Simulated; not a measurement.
Geometry (Å), basis def2-TZVPD:
```xyz
3

Zr    -0.11280    -0.20715    -0.17931
O      1.39873     0.73811    -0.50866
O     -0.83475     0.29765     1.40520
```

Output of a run of the program:

```
WARN dft: RAYON_NUM_THREADS=1 ignored (pool sized by the plan → 1); use --threads N
Functional definition: SVWN5
integrals: 0.03 GiB planned
689 factors; their error is unknown
mean field: 0.38 GiB planned
mean field evaluation 1: about -5345.6004 eV, gradient 2.4e1 eV
mean field evaluation 2: about -5205.2561 eV, gradient 1.7e2 eV
mean field evaluation 4: about -5347.6841 eV, gradient 6.3e0 eV
mean field evaluation 8: about -5347.8840 eV, gradient 8.8e-2 eV
mean field evaluation 16: about -5347.8841 eV, gradient 4.0e-5 eV
mean field evaluation 32: about -5346.1842 eV, gradient 3.9e0 eV
mean field -5347.88410250 eV, -196.5311158407 hartree, gradient 4.0e-5 eV, S^2 0.753573; 3 other end points of the search recorded, 0 dependent functions left out
the calculation of the forces begins
reference -5347.88413682 eV, -196.5311171020 hartree; 15, 14 occupied and 105, 106 virtual orbitals, 689 factors
Total energy: -5347.88413682 eV, -196.5311171020 hartree
Atom 0 at    -0.112796    -0.207152    -0.179308 Å, force     0.058201     0.106886     0.092519 eV/Å
Atom 1 at     1.398728     0.738110    -0.508659 Å, force    -0.292339    -0.105356     0.179308 eV/Å
Atom 2 at    -0.834747     0.297651     1.405198 Å, force     0.234138    -0.001531    -0.271828 eV/Å
Dipole moment:    -0.241146    -0.442869    -0.383341 e Å
```

Task: Write an input that produces this run.

Result: Several could match; the one computed here: 
Input:
```yaml
crystal:
  periodic: [false, false, false]
  atoms:
    - {symbol: Zr, position_ang: [-0.11279626, -0.20715239, -0.17930792]}
    - {symbol: O, position_ang: [1.39872802, 0.73811048, -0.50865874]}
    - {symbol: O, position_ang: [-0.83474674, 0.29765149, 1.40519833]}
basis:
  gaussian:
    orbitals: def2-TZVPD
hamiltonian:
  xc: {name: SVWN5}
total_charge: -1
magnetization: {spin_polarized: true, initial_magnetization: 1}
output: {forces: true}
```
